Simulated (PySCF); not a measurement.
What the low excited states add to the polarisability

Compound: C9H7 (charge +1).
Atom-mapped SMILES: `[CH:1]#[C:2][c:3]1[cH:4][cH:5][cH:6][cH:7][cH:8][cH+:9]1` (hydrogens: H10 on C1; H11 on C4; H12 on C5; H13 on C6; H14 on C7; H15 on C8; H16 on C9)

Cartesian coordinates in Å at the GFN2-xTB level; atoms count from 1:
```xyz
16
C9H7 angstrom
C      3.6129    0.1206    0.0465
C      2.4093    0.0810    0.0287
C      1.0000    0.0343    0.0103
C      0.4221   -1.1572   -0.4640
C     -0.9142   -1.4819   -0.5884
C     -2.0392   -0.7108   -0.2816
C     -2.0883    0.5757    0.2250
C     -1.0251    1.4186    0.5617
C      0.3325    1.1834    0.4716
H      4.6651    0.1549    0.0628
H      1.1336   -1.9170   -0.7683
H     -1.1207   -2.4715   -0.9785
H     -2.9953   -1.1856   -0.4668
H     -3.0781    0.9862    0.3853
H     -1.3066    2.3910    0.9482
H      0.9842    1.9871    0.7964
```

Method: PySCF 2.14.0, density-fitted response routines, TDDFT PBE0/def2-SVPD, vertical, gas phase, core orbitals frozen in the response.

Computed singlets:

```
state  E (eV)       f
   S1    3.59  0.0000
   S2    3.90   0.015
   S3    4.02   0.290
   S4    4.16  0.0000
   S5    5.23   0.062
   S6    5.45   0.197
```

Q: Build the mean polarisability up from these states and compare it with the full response value.

A: Each state adds f / ΔE² (ΔE in hartree, 27.2114 eV).

```
state  f/ΔE² (au)  running sum (au)  running share of α (%)
   S1        0.00              0.00                     0.0
   S2        0.74              0.74                     0.7
   S3       13.30             14.04                    13.3
   S4        0.00             14.04                    13.3
   S5        1.69             15.72                    14.9
   S6        4.92             20.65                    19.6
```

The full response gives 105.24 au (15.60 Å³), so 84.6 au comes from the higher roots of the same equations.

Q: By how much does the contribution of these states grow at 1064 nm?

A: With ω = 0.0428 hartree each state's term in the mean polarisability goes from f / ΔE² to f / (ΔE² − ω²); the sum over all 6 states goes from 20.65 to 22.27 au, a rise of 1.62 au.

The largest single term belongs to S3, which also has the largest f.

A one-level model with all 42 active electrons at a single energy would need ΔE = √(N/α) = 17.2 eV to give this α, against S1 at 3.59 eV.

Cost: the TDDFT PBE0/def2-SVPD run behind this (16 atoms in its input) took 37 s of wall time on one thread of Arm Neoverse V1, with a peak memory of 0.93 GiB. The host was shared, so the time is rough.
